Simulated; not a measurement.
`B/C(C)=C/F` + GeH₄ → `C/[C]([GeH3])=C\F` + BH₃  (formal exchange of groups at a C–B bond)

Calculated with an electronic-structure code (gas phase, PBE0-D4/def2-TZVP geometries, no zero-point term in ΔE). CCSD(T)/CBS adds triple-zeta CCSD(T) − MP2 to the extrapolated MP2 energy (def2 sets, frozen cores). This one scheme is used for every species. Double bonds are as drawn, so ΔE can hold a change between cis and trans. DFT in def2-TZVPP. B3LYP here is the variant with VWN-RPA as its local correlation; programs differ in this. For Ge outer-core shells are correlated without core-valence functions, which leaves a few kJ/mol of doubt a bond. Scalar relativity is left out up to krypton.

`B/C(C)=C/F`:

Cartesian coordinates in Å:
```
B 0.282 -1.168 -1.026
C 0.083 0.012 -0.079
C -0.942 0.049 1.016
C 0.915 1.034 -0.309
F 0.907 2.158 0.401
H 1.127 -1.110 -1.872
H -0.395 -2.152 -0.938
H -1.943 -0.096 0.604
H -0.773 -0.768 1.722
H -0.931 0.988 1.569
H 1.670 1.052 -1.087
```

GeH₄:

```xyz
5

Ge    0.000    0.000    0.000
H    -0.084    1.531    0.035
H    -0.060   -0.482   -1.455
H    -1.176   -0.595    0.785
H     1.321   -0.455    0.635
```

`C/[C]([GeH3])=C\F`:

Cartesian coordinates in Å:
```
C -0.069 -1.293 -0.829
C 0.205 -0.172 0.124
Ge -0.803 1.480 -0.017
C 1.116 -0.241 1.082
F 1.877 -1.330 1.282
H 0.096 -0.974 -1.862
H 0.569 -2.155 -0.632
H -1.112 -1.616 -0.761
H -0.594 2.102 -1.409
H -2.305 1.193 0.160
H -0.331 2.463 1.067
H 1.351 0.541 1.795
```

BH₃:

Z-matrix (Å, degrees):
```
B
H 1 1.193
H 1 1.193 2 120.0
H 1 1.193 2 120.0 3 180.0
```

| level | ΔE (eV) |
| --- | --- |
| B3LYP | 0.68 |
| SCS-MP2/def2-TZVPP | 0.50 |

Task: What does CCSD(T)/CBS give? (Estimate.)

Result: the program gave: +0.53 eV. The listed levels differ from it by 0.15, -0.03 eV.

Largest T1 diagnostic among the species: 0.012.

From PBE to PBE0 (25 % exact exchange), in def2-TZVPP and without D4, ΔE moves by −0.05 eV. The D4 term adds −0.05 eV with B3LYP and −0.03 eV with PBE0; it sums over pairs of atoms, weighted by their polarisabilities, and B3LYP, whose exchange is more repulsive, gets the larger term.

CCSD(T)/CBS has its own doubt, a few kJ/mol and more with outer-core shells, so smaller differences from it don't rank the levels.

Wall-clock times of runs on species here (4 to 12 atoms): PBE0-D4/def2-TZVPP single point (4 runs), 0.45 to 4 s each; PBE0-D4/def2-TZVP relaxation (4 runs), 2 to 83 s each; PBE0-D4/def2-TZVP vibrational analysis (3 runs), 3.5 to 93 s each; CCSD(T)/def2-TZVPP single point (4 runs), 0.85 s to 6.5 min each. They ran on 2 to 4 threads of Arm Neoverse V1 or Arm Neoverse V2 (where recorded). Some hosts were shared, so the times are rough. The program was a development build.
